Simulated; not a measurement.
Series SnH3X: PBE-D4/def2-SVP single points on relaxed structures, gas phase. Core potentials for I, Sn, no spin–orbit coupling. Binding counts from free atoms in the multiplicity of their measured ground term, without zero-point energy. The structures are stationary points that may keep the symmetry of their start.

```json
{"species": "SnIH3 (SnH3I)", "atoms": "5", "state": "singlet", "geometry": "PBE-D4/def2-TZVP", "HOMO (eV)": "-6.28", "LUMO (eV)": "-2.15", "gap (eV)": "4.12", "binding per atom (eV)": "2.14", "point group (within 0.1 Å)": "C3v"}
{"species": "SnFH3 (SnH3F)", "atoms": "5", "state": "singlet", "geometry": "B3LYP-D4/def2-TZVP", "HOMO (eV)": "-7.53", "LUMO (eV)": "-1.34", "gap (eV)": "6.19", "binding per atom (eV)": "2.54", "point group (within 0.1 Å)": "C3v"}
{"species": "SnClH3 (SnH3Cl)", "atoms": "5", "state": "singlet", "geometry": "PBE0-D4/def2-TZVP", "HOMO (eV)": "-7.02", "LUMO (eV)": "-1.45", "gap (eV)": "5.56", "binding per atom (eV)": "2.32", "point group (within 0.1 Å)": "C3v"}
{"species": "SnBrH3 (SnH3Br)", "atoms": "5", "state": "singlet", "geometry": "r2SCAN-D4/def2-TZVP", "HOMO (eV)": "-6.70", "LUMO (eV)": "-1.72", "gap (eV)": "4.98", "binding per atom (eV)": "2.24", "point group (within 0.1 Å)": "C3v"}
{"species": "Sn(CN)H3 (CH3NSn)", "atoms": "6", "state": "singlet", "geometry": "PBE-D4/def2-TZVP", "HOMO (eV)": "-8.02", "LUMO (eV)": "-1.09", "gap (eV)": "6.93", "binding per atom (eV)": "3.43", "point group (within 0.1 Å)": "C3v"}
{"species": "Sn(SH)H3 (SnH4S)", "atoms": "6", "state": "singlet", "geometry": "PBE-D4/def2-TZVP", "HOMO (eV)": "-5.83", "LUMO (eV)": "-1.25", "gap (eV)": "4.57", "binding per atom (eV)": "2.43", "point group (within 0.1 Å)": "–"}
{"species": "Sn(OH)H3 (SnOH4)", "atoms": "6", "state": "singlet", "geometry": "PBE0-D4/def2-TZVP", "HOMO (eV)": "-6.26", "LUMO (eV)": "-0.96", "gap (eV)": "5.30", "binding per atom (eV)": "2.69", "point group (within 0.1 Å)": "Cs"}
{"species": "Sn(CCH)H3 (C2H4Sn)", "atoms": "7", "state": "singlet", "geometry": "PBE0-D4/def2-TZVP", "HOMO (eV)": "-6.77", "LUMO (eV)": "-0.56", "gap (eV)": "6.21", "binding per atom (eV)": "3.47", "point group (within 0.1 Å)": "C3v"}
{"species": "Sn(NH2)H3 (SnNH5)", "atoms": "7", "state": "singlet", "geometry": "r2SCAN-D4/def2-TZVP", "HOMO (eV)": "-5.51", "LUMO (eV)": "-0.57", "gap (eV)": "4.95", "binding per atom (eV)": "2.69", "point group (within 0.1 Å)": "Cs"}
{"species": "Sn(NCS)H3 (CH3NSSn)", "atoms": "7", "state": "singlet", "geometry": "PBE0-D4/def2-SVP", "HOMO (eV)": "-5.68", "LUMO (eV)": "-1.24", "gap (eV)": "4.44", "binding per atom (eV)": "3.48", "point group (within 0.1 Å)": "–"}
{"species": "Sn(NCO)H3 (CH3NOSn)", "atoms": "7", "state": "singlet", "geometry": "r2SCAN-D4/def2-SVP", "HOMO (eV)": "-6.56", "LUMO (eV)": "-1.18", "gap (eV)": "5.38", "binding per atom (eV)": "3.84", "point group (within 0.1 Å)": "–"}
{"species": "Sn(CF3)H3 (CH3F3Sn)", "atoms": "8", "state": "singlet", "geometry": "PBE0-D4/def2-SVP", "HOMO (eV)": "-7.18", "LUMO (eV)": "-0.70", "gap (eV)": "6.48", "binding per atom (eV)": "3.39", "point group (within 0.1 Å)": "C3v"}
{"species": "Sn(SiH3)H3 (SiSnH6)", "atoms": "8", "state": "singlet", "geometry": "PBE-D4/def2-TZVP", "HOMO (eV)": "-6.94", "LUMO (eV)": "-0.61", "gap (eV)": "6.33", "binding per atom (eV)": "2.51", "point group (within 0.1 Å)": "C3"}
{"species": "SnMeH3 (CH6Sn)", "atoms": "8", "state": "singlet", "geometry": "PBE-D4/def2-TZVP", "HOMO (eV)": "-7.15", "LUMO (eV)": "-0.04", "gap (eV)": "7.10", "binding per atom (eV)": "3.01", "point group (within 0.1 Å)": "C3v"}
```

The gap (eV) runs from 4.12 (SnIH3) to 7.10 (SnMeH3).

Timing: 42 of the runs behind this (inputs of 5 to 8 atoms) took 0.25 to 32 s of wall time each (median 1.5 s), on 2 to 4 threads of various AMD EPYC, Arm Neoverse and Intel Xeon processors. For example: PBE-D4/def2-SVP single point (14 runs, 5 to 8 atoms), 0.25 to 3.5 s each on 2 to 4 threads; PBE0-D4/def2-TZVP single point (14 runs, 5 to 8 atoms), 0.75 to 9.1 s each on 2 to 4 threads; B3LYP-D4/def2-TZVP relaxation (5 atoms), 3.3 s on 4 threads; PBE0-D4/def2-TZVP relaxation (3 runs, 5 to 7 atoms), 2.8 to 21 s each on 4 threads; PBE0-D4/def2-SVP relaxation (2 runs, 7 to 8 atoms), 10 to 19 s each on 4 threads; r2SCAN-D4/def2-SVP relaxation (7 atoms), 32 s on 2 threads. Launch command of the longest: `dft run in.yaml --threads 2 --pin off --events-out ev --progress --plain --max-ram 32768MiB --backend cpu`. This isn't a like-for-like benchmark. The hosts were shared, so the times are rough. The program was a development build.
